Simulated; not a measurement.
Consider the ligand exchange at a B–C bond: `CB[CH2][AlH2]` + `NCS` → `CBSCN` + `[CH3][AlH2]`.

Isolated molecules relaxed with PBE0-D4/def2-TZVP; ΔE leaves out vibrations. CBS: MP2 limit from def2 TZ/QZ plus the TZ coupled-cluster correction, frozen cores. This one scheme is used for every species. Functionals use def2-TZVPP. B3LYP here is the variant with VWN-RPA as its local correlation; programs differ in this. Each species was taken in one conformer, which may not be the lowest.

```
             level  ΔE (kJ/mol)  difference from CCSD(T)/CBS
           ωB97X-V        -77.4                         -0.4
            B2PLYP        -81.1                         -4.1
               PBE        -84.1                         -7.1
            r2SCAN        -84.5                         -7.5
             B3LYP        -80.4                         -3.4
SCS-MP2/def2-TZVPP        -78.2                         -1.2
   CCSD/def2-TZVPP        -75.2                          1.8
CCSD(T)/def2-TZVPP        -78.2                         -1.2
    MP2/def2-QZVPP        -79.7                         -2.7
SCS-MP2/def2-QZVPP        -77.3                         -0.3
       CCSD(T)/CBS        -77.0                            0
```

Largest T1 diagnostic among the species: 0.013.

From PBE to PBE0 (25 % exact exchange), in def2-TZVPP and without D4, ΔE moves by +3.9 kJ/mol. In def2-TZVPP, CCSD(T) changes the Hartree–Fock value by −4.9 kJ/mol (the triples alone add −3.0 kJ/mol) and MP2 changes it by −7.6 kJ/mol.

CCSD(T)/CBS has its own doubt, a few kJ/mol and more with outer-core shells, so smaller differences from it don't rank the levels.

Wall times of runs on species here (7 to 13 atoms): PBE0-D4/def2-TZVPP single point (4 runs), 1.2 to 3.4 s each on 2 to 4 threads; MP2/def2-QZVPP single point (3 runs), 11 to 25 s each on 2 to 4 threads; PBE0-D4/def2-TZVP vibrational analysis (3 runs), 36 s to 2.7 min each on 2 threads; CCSD(T)/def2-QZVPP single point, 6.2 min on 2 threads. They ran on AMD EPYC 7B13 or Arm Neoverse V2 (where recorded). Some hosts were shared, so the times are rough. The program was a development build.
